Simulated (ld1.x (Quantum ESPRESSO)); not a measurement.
Gd (Z = 64): excitation energies, all-electron against PAW

gadolinium, PAW, made with ld1.x (Quantum ESPRESSO) 7.5 (revPBE, scalar-relativistic). Core [Kr] 4d10, reference 4f7 5s2 5p6 5d1.5 6s1.5 6p0. Waves: 5s (bound): rcut 1.85, rcutus 2.45 bohr; 6s (bound): rcut 1.85, rcutus 2.45 bohr; 5p (bound): rcut 2.05, rcutus 2.35 bohr; 6p (bound, empty): rcut 2.05, rcutus 2.35 bohr; 5d (bound): rcut 2.25, rcutus 3.00 bohr; 5d channel at 0.85 Ry: rcut 2.25, rcutus 3.00 bohr; 4f (bound): rcut 1.20, rcutus 1.45 bohr; 4f channel at 0.15 Ry: rcut 1.20, rcutus 1.45 bohr. Local part: all-electron potential smoothed inside 2.90 bohr (lloc = -1). Core correction: Bessel-smoothed model core, default radius (core density twice the valence density). Augmentation charge: PSQ, inside the norm-conserving radii.

Energies are relative to the spin-unpolarised reference configuration 4f7 5s2 5p6 5d1.5 6s1.5 6p0; without spin polarisation the order of configurations can differ from experiment.

Its overlap operator is not positive definite in a basis up to 400 Ry (lowest eigenvalue s -0.03), so the file is unfit for use: the generalised eigenproblem breaks down once the basis is large enough, and its test numbers describe a broken file.

```tsv
valence configuration	charge	ΔE all-electron (eV)	error AE − PS (meV)
4f7 5s2 5p6 5d1 6s2 6p0	0	-0.841	+2.2
4f7 5s2 5p6 5d1 6s1 6p0	+1	5.729	+0.9
4f7 5s2 5p6 5d1 6s0 6p0	+2	17.687	-3.7
4f7 5s2 5p6 5d2 6s1 6p0	0	0.921	-0.2
4f7 5s2 5p6 5d1 6s1.5 6p0	+0.5	1.809	+1.3
4f7 5s2 5p6 5d1 6s1 6p1	0	1.995	+1.3
4f7 5s2 5p5 5d1 6s2 6p0	+1	31.443	+17
```

The ghost test of this file was not conclusive.

The calculation behind this needed 2.6 s of wall time on one thread (processor not recorded).
